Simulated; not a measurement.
The table gives one normalised radial function P(r) = r R(r) of Rf+ in [Rn] 5f14 6d1 7s2 (r in bohr). Calculated with a radial shooting solver on a logarithmic mesh with Libxc functionals: scalar-relativistic Kohn-Sham, Slater X-alpha with alpha = 0.636, spin-polarised, spherical densities, point nucleus; open shells are filled with parallel spins first (spin-orbit coupling, left out, can overturn this in heavy ions).

r,P
0.001997,0.0481
0.002343,0.0505
0.00275,0.0525
0.003201,0.0537
0.003756,0.0541
0.004408,0.0532
0.005132,0.0510
0.006022,0.0467
0.007067,0.0403
0.008294,0.0312
0.009655,0.0201
0.01133,0.0058
0.0133,-0.0108
0.01548,-0.0281
0.01816,-0.0463
0.02132,-0.0626
0.02482,-0.0739
0.02912,-0.0783
0.03417,-0.0720
0.0401,-0.0530
0.04669,-0.0232
0.05479,0.0177
0.0643,0.0611
0.07485,0.0945
0.08784,0.1091
0.1031,0.0923
0.12,0.0447
0.1408,-0.0290
0.1653,-0.1035
0.1939,-0.1467
0.2258,-0.1341
0.2649,-0.0580
0.3109,0.0589
0.3619,0.1623
0.4247,0.2090
0.4984,0.1581
0.5803,0.0277
0.6809,-0.1451
0.7991,-0.2823
0.9377,-0.3241
1.092,-0.2539
1.281,-0.0806
1.503,0.1495
1.75,0.3687
2.054,0.5516
2.41,0.6529
2.806,0.6638
3.293,0.5958
3.864,0.4735
4.535,0.3320
5.279,0.2091
6.195,0.1112
7.27,0.0501
8.463,0.0198
9.932,0.0061

Which n and l does it have? It may be an empty orbital.

Answer. n = 7, l = 0: the number of nodes gives n - l - 1 = 6, the rise at small r (about r^(l+1), flatter next to the nucleus through relativity) gives l, and the extent must fit the shell. The curve is that of 7s up; the table hardly tells the two spins apart. 7s up: eigenvalue -11.804 eV, 6 radial nodes at r = 0.0120, 0.0513, 0.133, 0.288, 0.596, 1.36 bohr, <r> = 3.04 bohr, 90 % of the charge inside 4.41 bohr.

Run time: the calculation behind this took 0.45 s (wall time) on one thread (processor not recorded).
